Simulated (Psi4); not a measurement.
The Psi4 input:
```
memory 2 GB

molecule {
-1 1
C     1.17379428   -0.29888506   -0.03064780
C    -0.00061861    0.69049820   -0.11946954
N    -1.28175622   -0.07360499    0.01875596
H     2.13180660    0.23713849    0.01082447
H     1.16758703   -1.00712786    0.84854650
H     1.20574491   -0.94467985   -0.92468513
H     0.04801484    1.28923134    0.84658688
H    -1.25328855   -0.75326842    0.80694167
H    -1.36662521   -0.65573752   -0.81880195
}

set {
  basis cc-pvdz
}

energy('b3lyp5')
print_variables()
```

Problem. Predict the number of basis functions from B3LYP5/cc-pVDZ (Psi4).

Solution. 72

Problem. Estimate the total energy that B3LYP5/cc-pVDZ returns for this input.

Solution. -134.3835 Eh

Problem. Estimate the nuclear repulsion energy that B3LYP5/cc-pVDZ returns for this input.

Solution. 74.8244 Eh

A gas-phase anion may not be bound at this level; its values then depend on the basis.
